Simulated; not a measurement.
Results of a calculation; reference values are marked as such.
Pa55+, configuration [Kr]. Level of theory: non-relativistic Kohn-Sham, LDA (Slater exchange, Perdew-Wang correlation), spin-unpolarised, spherical densities, point nucleus; relativity is left out, which matters for an element this heavy (a radial shooting solver on a logarithmic mesh with Libxc functionals).

Radial electron density D(r) = 4 pi r^2 rho(r):

```
   r/bohr * D(r) (the largest magnitude, 165, reaches the edge; | marks zero)
 0.000891 | *
 0.001133 | *
 0.001429 |   *
 0.001816 |    *
 0.002309 |       *
 0.002935 |           *
 0.003731 |               *
 0.004743 |                     *
 0.006029 |                           *
 0.007665 |                                 *
 0.009666 |                                     *
  0.01229 |                                      *
  0.01562 |                                      *
  0.01986 |                                    *
  0.02525 |                                     *
  0.03209 |                                           *
   0.0408 |                                                   *
  0.05186 |                                                      *
  0.06541 |                                                 *
  0.08315 |                                           *
   0.1057 |                                              *
   0.1344 |                                                 *
   0.1708 |                                    *
   0.2172 |                  *
   0.2761 |             *
   0.3509 |           *
   0.4426 |    *
   0.5626 |*
   0.7153 *
   0.9093 *
```

D(r) has 3 maxima, at r = 0.0125, 0.0494, 0.127 bohr, and minima at 0.0212, 0.0859 bohr, inside which lie 1.91, 11.21 electrons.

Timing: the calculation behind this took 0.06 s of wall time on one thread (processor not recorded).
